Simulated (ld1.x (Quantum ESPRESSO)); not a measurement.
# Before and after: TM potential for actinium

* Element: Ac (Z = 89)
* Generator: ld1.x (Quantum ESPRESSO) 7.5
* Type: norm-conserving Troullier–Martins (Kleinman–Bylander form)
* Functional: PBEsol
* Relativity: scalar-relativistic
* Frozen core: [Rn]
* Valence charge: 3
* Reference configuration: 6d2 7s1 7p0
* Partial waves: 7s (bound): rc 3.75 bohr; 7p (bound, empty): rc 3.25 bohr; 6d (bound): rc 3.45 bohr; 5f channel at 0.05 Ry: rc 4.00 bohr
* Local potential: all-electron potential smoothed inside 3.65 bohr (lloc = -2)
* Core correction: a·sin(br)/r model core, default radius (core density twice the valence density)

Change: core [Xe] 4f14 5d10, valence charge 11; reference 5f0 6s2 6p6 6d1 7s0 7p0; waves now 6p (bound): rc 2.65 bohr; 6d (bound): rc 4.10 bohr; 5f (bound): rc 2.15 bohr; 6s (bound): rc 1.65 bohr; local potential the s channel; core correction a·sin(br)/r model core inside 1.20 bohr.

Cutoffs: the cutoffs (Ry, on a coarse ladder) from which the occupation-weighted sum of valence levels, in a spherical-Bessel basis at the reference potential, stays within 10 and 1 mRy of its value at 400 Ry; they do not see the model core or the augmentation charge, which bear on the density cutoff. Errors are all-electron minus pseudo energies relative to the spin-unpolarised reference configuration.

**Question.** What does the change do?

**Answer.** The potential gets harder (8 Ry and 10 Ry → 45 Ry and 80 Ry); the bound ghost in p disappears; the number of tests that count goes from 7 to 4. The added semicore shells are compact, so their waves need more plane waves. Several settings change at once here, so the effects cannot be laid on one of them.

| quantity | base | changed |
| --- | --- | --- |
| cutoff, loose | 8 Ry | 45 Ry |
| cutoff, tight | 10 Ry | 80 Ry |
| bound ghosts | p | none |
| tests counted (converged, no solver errors) | 7 of 7 | 4 of 7 |

Base: The cutoffs count occupied waves only; the empty 7p level needs 21 Ry at the loose tolerance. Changed file: Tests not counted: 5f0 6s2 6p6 6d1 7s2 7p0 (solver errors, printed error -29.2 eV); 5f0 6s2 6p6 6d1 7s1 7p0 (solver errors, printed error -684 eV); 5f0 6s2 6p6 6d1.5 7s1.5 7p0 (solver errors, printed error -633 eV). These tests converged, but a pseudo level misses the all-electron one widely, so the file describes the atom poorly there or has found another state: 5f0 6s2 6p6 6d0 7s0 7p0: empty 7s by 14.2 eV. A true bound ghost makes a file unfit for plane-wave use even where its test errors are small: the radial tests pick states by their node count and pass the ghost by.

Time and hardware: of two timed runs behind this, the shorter needed 1.8 s of wall time and the longer 6.6 s, on one thread (processor not recorded).
